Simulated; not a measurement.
The gradient vanishes at this geometry of GaH3.

```xyz
4

Ga     0.0000     0.0000     0.0000
H      0.6676    -0.4424     1.3511
H     -0.3255     1.5150    -0.2561
H     -0.3423    -1.0727    -1.0950
```
Charge 0, spin multiplicity 1.

Task: Minimum or saddle, according to B3LYP (VWN5)/def2-TZVP, unrestricted as run?

Result: Minimum. Modes (cm⁻¹): 720, 759, 760, 1956, 1959, 1959. No other multiplicity that converged ends lower. At this point <S²> = 0.00.
